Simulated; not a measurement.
Results of a calculation; reference values are marked as such.
Nd+, 59 electrons, occupied as [Xe] 4f4 6s1.

Level of theory: scalar-relativistic Kohn-Sham, PBE, spin-polarised, spherical densities, point nucleus; open shells are filled with parallel spins first (spin-orbit coupling, left out, can overturn this in heavy ions) (a radial shooting solver on a logarithmic mesh with Libxc functionals).

Energy parts (hartree):
total: -9623.8753
kinetic: 10243.4615
electron-nucleus: -23362.6701
Hartree: 3717.4588
exchange-correlation: -222.1255

Orbitals (lengths in bohr, moments of r in powers of bohr):
| orbital | occ. | eigenvalue (hartree) | <r> |
|---|---|---|---|
| 1s up | 1 | -1595.258 | 0.02363 |
| 1s down | 1 | -1595.258 | 0.02363 |
| 2s up | 1 | -258.1858 | 0.1010 |
| 2s down | 1 | -258.1852 | 0.1010 |
| 2p up | 3 | -230.8117 | 0.08880 |
| 2p down | 3 | -230.8114 | 0.08880 |
| 3s up | 1 | -56.18429 | 0.2664 |
| 3s down | 1 | -56.14535 | 0.2662 |
| 3p up | 3 | -47.55251 | 0.2646 |
| 3p down | 3 | -47.51377 | 0.2644 |
| 3d up | 5 | -35.57902 | 0.2418 |
| 3d down | 5 | -35.54905 | 0.2416 |
| 4s up | 1 | -11.37846 | 0.6075 |
| 4s down | 1 | -11.27223 | 0.6072 |
| 4p up | 3 | -8.55304 | 0.6434 |
| 4p down | 3 | -8.44587 | 0.6431 |
| 4d up | 5 | -4.53818 | 0.7074 |
| 4d down | 5 | -4.42982 | 0.7074 |
| 5s up | 1 | -1.73103 | 1.468 |
| 5s down | 1 | -1.65962 | 1.482 |
| 5p up | 3 | -1.05031 | 1.718 |
| 5p down | 3 | -0.99281 | 1.738 |
| 6s up | 1 | -0.31463 | 3.972 |
| 4f up | 4 | -0.31282 | 1.090 |
| 4f down | 0 | -0.21768 | 1.151 |

The highest occupied level is 4f up at -8.512 eV. For comparison, the ionisation energy in NIST's Atomic Spectra Database is 10.78 eV (semi-empirical). In exact Kohn-Sham theory the highest level is minus the ionisation energy, but local and semilocal functionals leave it too shallow, through self-interaction and a potential that decays too fast; potentials with the right tail come closer.

Run time: the calculation behind this took 0.31 s of wall time on one thread (processor not recorded).
